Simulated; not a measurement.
Question: These are the eigenvalues of the occupied orbitals of an atom or ion with whole-number occupations (Ry). Calculated with a radial shooting solver on a logarithmic mesh with Libxc functionals: scalar-relativistic Kohn-Sham, BLYP, spin-polarised, spherical densities, finite nucleus; Fermi nuclear charge, rms radius of each element as measured or else 0.836 A^(1/3) + 0.57 fm.

1s up: -7891.175
1s down: -7890.966
2s up: -1641.213
2s down: -1641.100
2p up: -1420.912
2p down: -1420.741
3s up: -572.1304
3s down: -571.9401
3p up: -509.6039
3p down: -509.3880
3d up: -453.9318
3d down: -453.7347
4s up: -279.7668
4s down: -278.7457
4p up: -256.1808

Which element is it, and in what charge state? The configuration may be excited. Open shells, if any, are filled with parallel spins first.

Answer: Z = 88, radium, charge +56: Ra56+ in [Ar] 3d10 4s2 4p2. The list shows which subshells hold electrons but not how many an open one holds; the 1s level, -3945.6 hartree, gives Z - s = 88.8 by -(Z - s)^2/2, which with screening and relativity narrows Z to a few neighbours, and the depths of the outer levels then fix element, charge and occupations together.

Cost: the run behind this needed 0.18 s (wall time) on one thread (processor not recorded).
